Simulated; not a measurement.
Reactions of C3H6Si (`C1=C[SiH2]C1`).

Calculated with an electronic-structure code (gas phase, PBE0-D4/def2-TZVP geometries, no zero-point term in ΔE). CCSD(T)/CBS adds triple-zeta CCSD(T) − MP2 to the extrapolated MP2 energy (def2 sets, frozen cores). This one scheme is used for every species, atoms too. DFT in def2-TZVPP. B3LYP here is the variant with VWN-RPA as its local correlation; programs differ in this. Open shells (•) are unrestricted, without spin–orbit coupling. Spin–orbit coupling would lower the free atoms: a little for C, Si. One conformer a species, not always the lowest.

```tsv
reaction	r2SCAN-D4 (kJ/mol)	B3LYP-D4 (kJ/mol)	CCSD(T)/CBS(def2) (kJ/mol)
`C1=C[SiH2]C1` → `C[SiH]1C=C1`	34	39	42
`C1=C[SiH2]C1` → `CC1=C[SiH2]1`	60	62	69
`C1=C[SiH2]C1` → 3 C• + 6 H• + Si•	3903	3889	3890
`C1=C[SiH2]C1` → `C=C=C[SiH3]`	49	37	60
`C1=C[SiH2]C1` → `C#CC[SiH3]`	79	64	71
`C1=C[SiH2]C1` + `O[SiH](O)F` → `F[SiH]1C=CC1` + `O[SiH2]O`	20	18	19
`C1=C[SiH2]C1` → `[SiH3]C1=CC1`	134	130	138
`C1=C[SiH2]C1` → `C=C1C[SiH2]1`	85	85	97
`C1=C[SiH2]C1` → `CC#C[SiH3]`	30	17	27
`C1=C[SiH2]C1` → `[SiH3]C1C=C1`	171	166	173
```

Largest T1 diagnostic: 0.012, for `C=C=C[SiH3]`.

Wall times of runs on species here (7 to 10 atoms): PBE0-D4/def2-TZVPP single point (12 runs), 0.9 to 3.6 s each; PBE0-D4/def2-TZVP vibrational analysis (11 runs), 27 s to 2.7 min each. They ran on 2 to 4 threads of various AMD EPYC and Arm Neoverse processors (where recorded). Some hosts were shared with other jobs. The program was a development build.
